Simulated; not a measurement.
The numbers below are computed, except where a source is named.
The mean radii <r> (bohr) of the occupied orbitals of an atom or ion are listed with their occupations. Level of theory: scalar-relativistic Kohn-Sham, BLYP, spin-polarised, spherical densities, point nucleus (a radial shooting solver on a logarithmic mesh with Libxc functionals).

orbital  occ.      <r>
1s up       1  0.01320
1s down     1  0.01320
2s up       1  0.05505
2s down     1  0.05504
2p up       3  0.05153
2p down     3  0.05151
3s up       1   0.1358
3s down     1   0.1359
3p up       3   0.1381
3p down     3   0.1382
3d up       1   0.1235

Name the element and its charge. Open shells, if any, are filled with parallel spins first.

Answer. Z = 94, plutonium, charge +75: Pu75+ in [Ar] 3d1. The 1s radius gives Z: for a bare nucleus <r> = (2 gamma + 1)/(2Z) with gamma = sqrt(1 - (Z/c)^2), 0.01306 bohr for Z = 94, and screening makes it slightly larger (0.01320 here). The occupations add up to 19, and the charge is Z minus that.

Run time: the run behind this took 0.21 s of wall time on one thread (processor not recorded).
